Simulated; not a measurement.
Results of a calculation; reference values are marked as such.
Species: Te2+. Configuration: [Kr] 4d10 5s2 5p2 (the NIST ground configuration).

Code: a radial shooting solver on a logarithmic mesh with Libxc functionals. Model: scalar-relativistic Kohn-Sham, r2SCAN, spin-polarised, spherical densities, finite nucleus; open shells are filled with parallel spins first (spin-orbit coupling, left out, can overturn this in heavy ions); meta-GGA in the generalised Kohn-Sham scheme; Fermi nuclear charge, rms radius 4.7423 fm.

Energy parts (hartree):
| part | energy |
|---|---|
| total | -6794.20071 |
| kinetic | 7118.65905 |
| electron-nucleus | -16399.30266 |
| Hartree | 2662.01141 |
| exchange-correlation | -175.56851 |

Orbitals (lengths in bohr, moments of r in powers of bohr):
orbital  occ.  eigenvalue (hartree)   <1/r>     <r^2>
1s up       1             -1165.111   55.57  0.001049
1s down     1             -1165.107   55.57  0.001049
2s up       1             -179.8849   12.73   0.01693
2s down     1             -179.8846   12.73   0.01693
2p up       3             -161.4431   12.18   0.01340
2p down     3             -161.4407   12.18   0.01340
3s up       1             -36.61428   4.560    0.1181
3s down     1             -36.61231   4.560    0.1181
3p up       3             -30.57864   4.331    0.1186
3p down     3             -30.57594   4.330    0.1186
3d up       5             -21.46814   4.087    0.1043
3d down     5             -21.46534   4.087    0.1043
4s up       1              -6.90962   1.815    0.6621
4s down     1              -6.90303   1.813    0.6627
4p up       3              -5.02986   1.659    0.7694
4p down     3              -5.02412   1.658    0.7688
4d up       5              -2.28193   1.369     1.107
4d down     5              -2.27203   1.374     1.090
5s up       1              -1.25547  0.6475     4.472
5s down     1              -1.16567  0.6603     4.368
5p up       2              -0.86053  0.5484     6.082
5p down     0              -0.75916  0.5605     5.851

The highest occupied level is 5p up at -23.416 eV. Spin moment in Bohr magnetons: 2. Summed over all electrons, <r^2> = 40.03 bohr^2, which gives a Langevin (diamagnetic) susceptibility term of -31.7 x 10^-6 cm^3/mol.

The run behind this took 0.2 s (wall time) on one thread (processor not recorded).
